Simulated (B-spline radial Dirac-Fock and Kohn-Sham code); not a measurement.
Core-hole lifetimes of Hf⁴⁺

System: the Hf⁴⁺ ion, configuration [Xe] 4f14, inside a Watson sphere of charge -4 and radius 2.7 Å (a model of the Madelung potential; inside it an electron's potential energy is raised by 21.3 eV).

These are calculated numbers from a radial finite-basis atomic code; the model is one-electron (LDA, Dirac) transition rates at Dirac-Fock energies.

Partial widths are in eV. Coster-Kronig decay leaves a hole in the same principal shell; its rates are the weakest part of the model, often 1.5 to 2.5 times too large and more for N holes. Holes without an open Auger channel, or with an unreliable SCF state, are not listed.

| hole | radiative | Auger | Coster-Kronig | total | fluorescence yield | lifetime (fs) |
| --- | --- | --- | --- | --- | --- | --- |
| 1s | 33.3 | 1.53 | 0 | 34.8 | 0.956 | 0.0189 |
| 2s | 0.714 | 1.87 | 2.98 | 5.56 | 0.128 | 0.118 |
| 2p1/2 | 1.21 | 2.75 | 0.658 | 4.62 | 0.262 | 0.143 |
| 2p3/2 | 1.09 | 3.45 | 0 | 4.55 | 0.240 | 0.145 |
| 3s | 0.0250 | 0.945 | 15.3 | 16.3 | 0.00153 | 0.0404 |
| 3p1/2 | 0.0255 | 1.05 | 10.3 | 11.4 | 0.00224 | 0.0577 |
| 3p3/2 | 0.0265 | 1.25 | 8.91 | 10.2 | 0.00260 | 0.0646 |
| 3d3/2 | 0.0299 | 1.58 | 0 | 1.61 | 0.0186 | 0.408 |
| 3d5/2 | 0.0283 | 1.64 | 0 | 1.67 | 0.0169 | 0.394 |
| 4s | 0.000780 | 0.0801 | 12.6 | 12.7 | 6.16e-05 | 0.0520 |
| 4p1/2 | 0.00137 | 0.0813 | 11.3 | 11.4 | 0.000120 | 0.0578 |
| 4p3/2 | 0.000873 | 0.0885 | 9.65 | 9.74 | ? | ? |
| 4d3/2 | 0.00118 | 0.0626 | 6.68 | 6.75 | 0.000174 | 0.0975 |
| 4d5/2 | 0.00106 | 0.0728 | 6.44 | 6.52 | 0.000162 | 0.101 |

Task: What are the fluorescence yield and the lifetime of the 4p3/2 hole?

Result: The yield is the radiative width over the total, 8.97e-05, and the lifetime is ħ/Γ = 0.0676 fs.
